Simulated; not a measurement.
The numbers below are computed, except where a source is named.
Am9+, 86 electrons, occupied as [Hg] 5f3 6p3. Level of theory: Dirac Kohn-Sham, PBE, spin-unpolarised, spherical densities, finite nucleus; open shells are shared between the two j in proportion to 2j + 1; Fermi nuclear charge, rms radius 5.9048 fm (a radial shooting solver on a logarithmic mesh with Libxc functionals).

Normalised radial functions P(r) = r R(r) (large component), r in bohr:

```
   r/bohr * 6s1/2, o 6p3/2 (the largest magnitude, 1.09, reaches the edge; | marks zero, & curves that meet)
 0.000816                             o *
 0.001257                             o *
 0.001936                             o  *
 0.002982                             o   *
 0.004593                             |o  *
 0.007075                             |o *
   0.0109                             | &
  0.01679                            *|   o
  0.02586                        *    |    o
  0.03983                        *    |   o
  0.06185                             o*
  0.09526                       o     |       *
   0.1467                          o  | *
    0.226                  *          |       o
   0.3482                             |*  o
   0.5363               o             |              *
    0.826                   *        o|
    1.272  *                          |                      o
     1.96                  *          |                o
    3.019                            *|  o
     4.65                             &
```

6s1/2: eigenvalue -169.91 eV, 5 radial nodes at r = 0.0145, 0.0602, 0.155, 0.339, 0.726 bohr, <r> = 1.27 bohr, 90 % of the charge inside 1.78 bohr. 6p3/2: eigenvalue -130.75 eV, 4 radial nodes at r = 0.0598, 0.167, 0.381, 0.844 bohr, <r> = 1.51 bohr, 90 % of the charge inside 2.11 bohr.

Run time: the run behind this took 0.17 s of wall time on one thread (processor not recorded).
